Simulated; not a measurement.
A set of 12 reactions (ligand exchange), with CCSD(T)/CBS values in kJ/mol:

| reaction | ΔE |
| --- | --- |
| `S=[CH][GeH3]` + `N[SiH2][SiH3]` → `[SiH3][SiH2][NH][GeH3]` + `C=S` | -22.2 |
| `B[SiH2]Br` + HBr → `Br[SiH2]Br` + BH₃ | -108.6 |
| `CB(C)[SiH2]N` + H₂S → `N[SiH2]S` + `CBC` | -93.5 |
| `[AlH2][SiH]([SiH3])Cl` + `N[SiH2][GeH3]` → `[AlH2][NH][SiH2][GeH3]` + `[SiH3][SiH2]Cl` | -104.0 |
| `OB([SiH3])C(F)Cl` + `C[S][Sn][OH]` → `C[S][Sn][O][SiH3]` + `OBC(F)Cl` | -140.1 |
| `[BH2][Ga]([BH2])[F]` + `O[SiH2]F` → `BO[SiH2]F` + `[BH2][GaH][F]` | -146.0 |
| `[NH2][GeH2][OH]` + `N[SiH2]S` → `N[SiH2][S][GeH2][NH2]` + H₂O | -39.9 |
| `O=C(O)[CH2][GeH3]` + `[NH2][GeH2][F]` → `[F][GeH2][NH][GeH3]` + `CC(=O)O` | -19.3 |
| `CN(C)[Si](O)(O)O` + `CCO` → `CCO[Si](O)(O)O` + `CNC` | -54.5 |
| `NB(F)S` + HBr → `NB(S)Br` + H–F | 45.5 |
| `OC(O)=[CH][SnH3]` + CH₃SH → `C[S][SnH3]` + `C=C(O)O` | -58.9 |
| `C#C[SiH2]P` + `BO` → `BO[SiH2]C#C` + PH₃ | -65.3 |

Computed with an electronic-structure code on PBE0-D4/def2-TZVP structures; ΔE is electronic, products minus reactants. CBS: MP2 limit from def2 TZ/QZ plus the TZ coupled-cluster correction, frozen cores. This one scheme is used for every species. Functionals use def2-TZVPP. B3LYP here is the variant with VWN-RPA as its local correlation; programs differ in this. Elements past krypton have def2 core potentials. For Br, Ga, Ge, Sn outer-core shells are correlated without core-valence functions, which leaves a few kJ/mol of doubt a bond. Scalar relativity is left out up to krypton. Each species was taken in one conformer, which may not be the lowest.

(1) Give the mean, mean absolute and largest difference (level minus CCSD(T)/CBS, kJ/mol) for: PBE-D4, PBE0-D4, B3LYP-D4, ωB97X-V, ωB97M-V, PBE, PBE0, B3LYP, HF/def2-TZVPP, MP2/def2-TZVPP, SCS-MP2/def2-TZVPP, CCSD(T)/def2-TZVPP, MP2/def2-QZVPP, SCS-MP2/def2-QZVPP. (Best estimate.)

The largest T1 diagnostic in the set is 0.016, for `C=S` (customary mark 0.02).

CCSD(T)/CBS is a level of theory with its own doubt, and the functionals carry their triple-zeta basis error, so these figures describe this set and don't rank the functionals.

Results:

(1) Computed: 
| level | mean | mean absolute | largest |
| --- | --- | --- | --- |
| PBE-D4 | 9.0 | 10.4 | 25.6 |
| PBE0-D4 | 5.5 | 7.0 | 15.5 |
| B3LYP-D4 | 0.7 | 3.1 | 13.1 |
| ωB97X-V | 2.3 | 3.4 | 12.3 |
| ωB97M-V | 0.4 | 2.6 | 11.7 |
| PBE | 10.0 | 10.4 | 25.1 |
| PBE0 | 6.4 | 6.9 | 15.5 |
| B3LYP | 2.3 | 6.3 | 21.5 |
| HF/def2-TZVPP | -7.4 | 16.9 | 30.5 |
| MP2/def2-TZVPP | -3.5 | 4.5 | -9.3 |
| SCS-MP2/def2-TZVPP | -3.6 | 5.8 | -10.3 |
| CCSD(T)/def2-TZVPP | 1.2 | 3.1 | 6.5 |
| MP2/def2-QZVPP | -4.4 | 4.9 | -11.1 |
| SCS-MP2/def2-QZVPP | -4.4 | 5.5 | -11.5 |

Wall times of runs on species here (2 to 16 atoms): PBE-D4/def2-TZVPP single point (46 runs), 0.2 to 9 s each on 2 to 4 threads, plus one NVIDIA H100 GPU for 4 of the runs; wB97X-V/def2-TZVPP single point (46 runs), 0.4 to 17 s each on 2 to 4 threads, plus one NVIDIA H100 GPU for 4 of the runs; MP2/def2-QZVPP single point (33 runs), 4.3 to 40 s each on 2 to 4 threads, plus one NVIDIA H100 GPU for 5 of the runs; PBE0-D4/def2-TZVP vibrational analysis (37 runs), 0.8 s to 4.3 min each on 2 to 4 threads, plus one NVIDIA H100 GPU for 2 of the runs. They ran on various AMD EPYC, Arm Neoverse and Intel Xeon processors (where recorded). Some hosts and some GPUs were shared, and the program was a development build.
